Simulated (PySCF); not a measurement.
## Splitting trees

Bonds (- single, = double, # triple, : aromatic): C1-C2 1.481 Å, C2=C3 1.345 Å, C3-C4 1.489 Å, C4-F5 1.391 Å, C4-C6 1.527 Å, C6-O7 1.424 Å, O7-C2 1.353 Å. C1 carries H8, H9, H10; C3 carries H11; C4 carries H12; C6 carries H13, H14. Stereochemistry as in CC1=C[C@H](F)CO1. H14 is cis to F5 on the ring; H13 is trans to F5 on the ring.

[PySCF 2.14: coordinates at the PBE0-D3(BJ)/def2-SVP level; J couplings at B3LYP/pcJ-1 (spin–dipole term only in couplings to heteroatoms); shielding tensors at PBE0/pcSseg-1 (GIAO); one computed conformer; fast rotation and ring inversion assumed for equivalent nuclei; relativity neglected; gas phase]

δ = σ(ref) − σ, references computed at the same level: ¹H (σ = 31.27 ppm) and ¹³C (σ = 184.41 ppm) vs TMS.

Spectrometer: 500 MHz for ¹H. First-order analysis; couplings under 1 Hz (under 4 Hz in carbon signals) are ignored, and nearly equal couplings are merged; the smaller ones broaden or split the lines further.

**Question.** What pattern does H13 show (¹H)?

**Answer.** A doublet of doublets of doublets at δ 4.06: 44.8 Hz to F5 (1 × ¹⁹F, 3 bonds away), 13.5 Hz to H14 (1 × ¹H, 2 bonds away), 7.3 Hz to H12 (1 × ¹H, 3 bonds away). Lines in Hz from the centre (relative intensity): +32.8 (1), +25.5 (1), +19.3 (1), +12.0 (1), -12.0 (1), -19.3 (1), -25.5 (1), -32.8 (1). The outer lines are 65.6 Hz apart, the sum of the couplings kept, or 0.131 ppm at this field.

**Question.** What pattern does H11 show (¹H)?

**Answer.** A doublet of doublets of quartets at δ 5.12: 3.0 Hz to H12 (1 × ¹H, 3 bonds away), 1.8 Hz to F5 (1 × ¹⁹F, 3 bonds away), 1.5 Hz to H8/H9/H10 (3 × ¹H, 4 bonds away). Lines in Hz from the centre (relative intensity): +4.7 (1), +3.1 (3), +2.9 (1), +1.6 (4), +1.4 (3), +0.1 (4), -0.1 (4), -1.4 (3), -1.6 (4), -2.9 (1), -3.1 (3), -4.7 (1). The outer lines are 9.3 Hz apart, the sum of the couplings kept, or 0.019 ppm at this field.

**Question.** What pattern does H14 show (¹H)?

**Answer.** A doublet of doublets at δ 4.46: 32.0 Hz to F5 (1 × ¹⁹F, 3 bonds away), 13.5 Hz to H13 (1 × ¹H, 2 bonds away). Lines in Hz from the centre (relative intensity): +22.8 (1), +9.2 (1), -9.2 (1), -22.8 (1). The outer lines are 45.5 Hz apart, the sum of the couplings kept, or 0.091 ppm at this field.

**Question.** What pattern does C2 show in the proton-coupled ¹³C spectrum?

**Answer.** A doublet of doublets of sextets at δ 171.7: 11.7 Hz to H11 (1 × ¹H, 2 bonds away), 9.7 Hz to F5 (1 × ¹⁹F, 3 bonds away), 6.1 Hz to H8/H9/H10 and H14 and H12 (5 × ¹H, 2 or 3 bonds away). Lines in Hz from the centre (relative intensity): +25.9 (1), +19.9 (5), +16.2 (1), +14.2 (1), +13.8 (10), +10.2 (5), +8.2 (5), +7.7 (10), +4.5 (1), +4.0 (10), +2.0 (10), +1.6 (5), -1.6 (5), -2.0 (10), -4.0 (10), -4.5 (1), -7.7 (10), -8.2 (5), -10.2 (5), -13.8 (10), -14.2 (1), -16.2 (1), -19.9 (5), -25.9 (1). The outer lines are 51.9 Hz apart, the sum of the couplings kept, or 0.413 ppm at this field.

Unscaled 3J(H,H) at this level run about 10 % above measured values.

Wall time of the runs with 14 atoms in the input: PBE0/pcSseg-1 NMR shielding, 16 s; B3LYP/pcJ-1 indirect spin-spin coupling, 49 s. They ran on one thread (processor not recorded). Each time covers all that its run computed.
